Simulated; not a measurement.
Ideal-gas functions of `[NH][Si](F)(Cl)Cl` radical at 800 K and 1 bar, from a frequency run at PBE0-D4/def2-TZVP.

Molar mass 133.01 g/mol, point group Cs (symmetry number 1), electronic degeneracy 2, moments of inertia 167.678, 262.853, 300.662 u Å². Harmonic wavenumbers (cm⁻¹, unscaled): 24, 161, 224, 256, 288, 292, 508, 637, 739, 877, 942, 3503.

Use S(trans) = R[1.5 ln M + 2.5 ln T − 1.1517]; rotational temperatures θ = 24.2544 K / I; S(rot) = R[ln(√π/σ · √(T³/θAθBθC)) + 1.5]; for each mode x = 1.438777 ν̃/T, S = R[x/(eˣ − 1) − ln(1 − e⁻ˣ)] and H = RT x/(eˣ − 1); 1 cm⁻¹ = 0.0119627 kJ/mol; R = 8.31446 J/(mol·K).

Task: By hand: the entropy, in J/(mol·K).

Result: Translation 190.4. Rotation: θ = 0.1446, 0.0923, 0.0807 K, giving 129.0. Vibration, mode by mode: 34.45, 18.65, 15.93, 14.84, 13.88, 13.76, 9.35, 7.62, 6.54, 5.34, 4.86, 0.11, in all 145.3. Electronic 5.8. Sum 470.5 J/(mol·K).

Task: By hand: H − E and G − E in kJ/mol, counted from the electronic energy.

Result: Zero-point energy ½ × 8451 × 0.0119627 = 50.5; thermal vibration 49.2; translation, rotation and pV give 4 RT = 26.6. H − E = 126.3 kJ/mol, and G − E = 126.3 − 800 × 470.5/1000 = -250.1 kJ/mol.

Vibration gives 31 % of the entropy, 34.4 J/(mol·K) of it from the mode under 150 cm⁻¹: soft modes count most, and the harmonic formula is weakest for them. The sum counts one conformer and one mirror image; others add a mixing term.

Wall-clock times of runs on this molecule (6 atoms): PBE0-D4/def2-TZVP relaxation, 20 s; PBE0-D4/def2-TZVP vibrational analysis, 50 s. They ran on 4 threads (processor not recorded). The program was a development build.
